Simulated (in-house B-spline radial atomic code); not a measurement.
The outermost shell (largest non-relativistic mean radius) with and without relativity; Dirac values are averaged over j. Computed with an all-electron radial atomic-structure program (B-spline basis): non-relativistic Hartree-Fock and Dirac-Hartree-Fock, averages of the configuration (point nuclei without relativity, finite nuclei with it).

```json
{"ion": "Cr4+", "configuration": "[Ar] 3d2", "outermost shell": "3d", "radius non-relativistic (bohr)": "1.0115", "radius Dirac (bohr)": "1.0148", "radius change (%)": "0.32709", "level non-relativistic (eV)": "-68.814", "level Dirac (eV)": "-68.485", "spin-orbit splitting (eV)": "0.11202"}
{"ion": "Ni4+", "configuration": "[Ar] 3d6", "outermost shell": "3d", "radius non-relativistic (bohr)": "0.83078", "radius Dirac (bohr)": "0.83359", "radius change (%)": "0.33808", "level non-relativistic (eV)": "-81.276", "level Dirac (eV)": "-80.811", "spin-orbit splitting (eV)": "0.29928"}
{"ion": "Zn4+", "configuration": "[Ar] 3d8", "outermost shell": "3d", "radius non-relativistic (bohr)": "0.76406", "radius Dirac (bohr)": "0.7667", "radius change (%)": "0.34495", "level non-relativistic (eV)": "-87.223", "level Dirac (eV)": "-86.677", "spin-orbit splitting (eV)": "0.4524"}
{"ion": "Br4+", "configuration": "[Ar] 3d10 4s2 4p1", "outermost shell": "4p", "radius non-relativistic (bohr)": "1.7176", "radius Dirac (bohr)": "1.7092", "radius change (%)": "-0.49241", "level non-relativistic (eV)": "-58.378", "level Dirac (eV)": "-58.555", "spin-orbit splitting (eV)": "0.76628"}
{"ion": "Cd4+", "configuration": "[Kr] 4d8", "outermost shell": "4d", "radius non-relativistic (bohr)": "1.1412", "radius Dirac (bohr)": "1.1484", "radius change (%)": "0.62837", "level non-relativistic (eV)": "-72.143", "level Dirac (eV)": "-71.288", "spin-orbit splitting (eV)": "0.86323"}
{"ion": "Os4+", "configuration": "[Xe] 4f14 5d4", "outermost shell": "5d", "radius non-relativistic (bohr)": "1.514", "radius Dirac (bohr)": "1.5337", "radius change (%)": "1.3045", "level non-relativistic (eV)": "-56.011", "level Dirac (eV)": "-54.553", "spin-orbit splitting (eV)": "1.2944"}
{"ion": "Hg4+", "configuration": "[Xe] 4f14 5d8", "outermost shell": "5d", "radius non-relativistic (bohr)": "1.3175", "radius Dirac (bohr)": "1.3317", "radius change (%)": "1.0774", "level non-relativistic (eV)": "-66.319", "level Dirac (eV)": "-64.615", "spin-orbit splitting (eV)": "2.2611"}
{"ion": "Po4+", "configuration": "[Xe] 4f14 5d10 6s2", "outermost shell": "6s", "radius non-relativistic (bohr)": "2.1288", "radius Dirac (bohr)": "1.9188", "radius change (%)": "-9.8615", "level non-relativistic (eV)": "-50.824", "level Dirac (eV)": "-57.016", "spin-orbit splitting (eV)": "-"}
{"ion": "Es4+", "configuration": "[Rn] 5f9", "outermost shell": "6p", "radius non-relativistic (bohr)": "1.6264", "radius Dirac (bohr)": "1.5184", "radius change (%)": "-6.6389", "level non-relativistic (eV)": "-68.985", "level Dirac (eV)": "-74.853", "spin-orbit splitting (eV)": "17.252"}
{"ion": "Fm4+", "configuration": "[Rn] 5f10", "outermost shell": "6p", "radius non-relativistic (bohr)": "1.6061", "radius Dirac (bohr)": "1.4947", "radius change (%)": "-6.932", "level non-relativistic (eV)": "-69.860", "level Dirac (eV)": "-76.183", "spin-orbit splitting (eV)": "18.363"}
{"ion": "Db4+", "configuration": "[Rn] 5f14 6d1", "outermost shell": "6d", "radius non-relativistic (bohr)": "1.9145", "radius Dirac (bohr)": "1.9684", "radius change (%)": "2.817", "level non-relativistic (eV)": "-45.277", "level Dirac (eV)": "-43.024", "spin-orbit splitting (eV)": "1.3767"}
```

Time and hardware: 22 timed runs behind this took 0.04 to 2.1 s of wall time each (median 0.6 s), on one thread (processor not recorded).
